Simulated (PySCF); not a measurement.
Species: C₆H₈NP.
Numbering: `[CH3:1][c:2]1[cH:3][n:4][p:5][c:6]([CH3:7])[cH:8]1` (hydrogens: H9, H10, H11 on C1; H12 on C3; H13, H14, H15 on C7; H16 on C8)

Geometry (PBE0-D3(BJ)/def2-SVP, Å), atoms numbered from 1 in this order:
```xyz
16
C6H8NP angstrom
C     -2.3929   -0.9777    0.1556
C     -1.2789    0.0187    0.0308
C     -1.5747    1.3591   -0.2921
N     -0.7048    2.3404   -0.3964
P      0.9248    2.1931   -0.1790
C      1.1457    0.5014    0.1902
C      2.5307   -0.0279    0.4317
C      0.0460   -0.3607    0.2534
H     -2.0482   -1.9995   -0.0586
H     -2.8076   -0.9779    1.1779
H     -3.2209   -0.7423   -0.5286
H     -2.6306    1.6161   -0.4759
H      3.2755    0.7814    0.4672
H      2.5862   -0.5817    1.3825
H      2.8323   -0.7219   -0.3703
H      0.2345   -1.4159    0.4936
```

All values: PBE0/def2-SVPD (PySCF, non-relativistic), on one gas-phase PBE0-D3(BJ)/def2-SVP geometry that isn't relaxed in the solvent. The solvent is an IEF-PCM continuum (cavity from Bondi-type radii × 1.2), and excitations are vertical TDDFT with non-equilibrium linear response and a frozen core. Only the electrostatic response of the medium enters.

```csv
run,E − E(gas) (kJ/mol),HOMO (eV),HOMO–LUMO gap (eV),dipole (D),lowest singlet (eV),static polarisability (au)
gas,0.00,-6.95,5.29,3.55,3.78,103.3
P,-18.07,-6.96,5.25,4.99,3.88,142.7
Q,-14.87,-6.95,5.26,4.72,3.86,134.9
```

Problem. The runs were made in chloroform and dichloromethane. Which run belongs to which solvent?

Solution. P = dichloromethane, Q = chloroform. The dielectric constants are 4.711 (chloroform), 8.93 (dichloromethane), and the energy falls further as ε rises. The optical constants n² used for the excitations are 2.09, 2.03 in the same order. In this model the ground state sees the solvent through ε alone.

Problem. How constant is the ratio of the lowering to (ε − 1)/(2ε + 1)?

Solution. 
```json
{"solvent": "chloroform", "(ε − 1)/(2ε + 1)": "0.356", "E − E(gas) (kJ/mol)": "-14.87", "ratio (kJ/mol)": "-41.7", "polarisation term (kJ/mol)": "-18.04"}
{"solvent": "dichloromethane", "(ε − 1)/(2ε + 1)": "0.420", "E − E(gas) (kJ/mol)": "-18.07", "ratio (kJ/mol)": "-43.0", "polarisation term (kJ/mol)": "-22.86"}
```

The ratio changes by +2.9 % in size from chloroform to dichloromethane. The polarisation term is half the interaction of the solute with the induced surface charges.

Cost: 3 timed runs behind this (TDDFT PBE0/def2-SVPD; inputs of 16 atoms) needed 37 to 44 s of wall time each, on one thread of Arm Neoverse V2. The hosts were shared with other jobs.
